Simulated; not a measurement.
The numbers below are computed, except where a source is named.
Valence configurations of Md II (all share [Rn]). Level of theory: scalar-relativistic Kohn-Sham, PBE, spin-polarised, spherical densities, finite nucleus; open shells are filled with parallel spins first (spin-orbit coupling, left out, can overturn this in heavy ions); Fermi nuclear charge, rms radius 5.89 fm (estimated from 0.836 A^(1/3) + 0.57 fm) (a radial shooting solver on a logarithmic mesh with Libxc functionals). Energies are relative to 5f13 7s1; eigenvalues in eV for spin up.

valence,E (eV),moment (Bohr magnetons),e(5f),e(6d),e(7p),e(7s)
5f13 7s1,0.000,2,-12.617,-,-,-10.006
5f14,-0.374,0,-6.978,-,-,-
5f13 6d1,3.602,2,-11.793,-5.944,-,-
5f12 7s2,4.750,2,-19.044,-,-,-11.224
5f12 7s1.5 7p0.5,7.191,3,-19.939,-,-6.664,-12.039
5f13 7p1,4.623,2,-14.449,-,-6.379,-
5f12 6d1 7s1,6.980,4,-17.709,-8.052,-,-11.162
5f11 7s1 7p2,24.785,6,-29.204,-,-8.739,-15.199
5f12.5 7s1 7p0.5,3.999,3,-16.645,-,-6.347,-11.418
5f12 6d1 7s0.5 7p0.5,9.586,4,-18.591,-8.665,-6.405,-11.653

NIST lists [Rn] 5f13 7s1 as the ground configuration; this level of theory puts 5f14 lower, by 0.374 eV. The energies are those of spherical high-spin densities, not of single terms.

Run times: 10 timed runs behind this took 0.35 to 0.39 s of wall time each (median 0.36 s), on one thread (processor not recorded).
